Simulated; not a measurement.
Reactions of `OB(Cl)CF`.

Gas-phase electronic energies from the program, PBE0-D4/def2-TZVP geometries. CCSD(T)/CBS adds triple-zeta CCSD(T) − MP2 to the extrapolated MP2 energy (def2 sets, frozen cores). This one scheme is used for every species. For Ge outer-core shells are correlated without core-valence functions, which leaves a few kJ/mol of doubt a bond. Scalar relativity is left out up to krypton. Each species was taken in one conformer, which may not be the lowest.

Q: Order these by ΔE at CCSD(T)/CBS, lowest first. (Best estimate.)
A. `OB(Cl)CF` + `CC(O)(O)F` → `OB(O)Cl` + `CC(O)(F)CF`
B. `OB(Cl)CF` + `[NH2][GeH2][OH]` → `[OH][GeH2][NH]CF` + `OBCl`
C. `OB(Cl)CF` + H₂S → `OB(S)Cl` + fluoromethane
D. `OB(Cl)CF` + `O=C/C=C\O` → `O[B-]1(Cl)OC=CC=[O+]1` + fluoromethane
E. `OB(Cl)CF` + CH₃OH → `COCF` + `OBCl`

A: A (-1.55 eV), D (-1.40 eV), C (-0.80 eV), B (0.00 eV), E (+0.13 eV).

Largest T1 diagnostic: 0.018, for `O=C/C=C\O`.

Wall-clock times of runs on species here: PBE0-D4/def2-TZVP vibrational analysis (13 runs), 2.9 s to 4 min each. They ran on 2 to 8 threads of various AMD EPYC and Arm Neoverse processors (where recorded). Some shared hosts; development build.
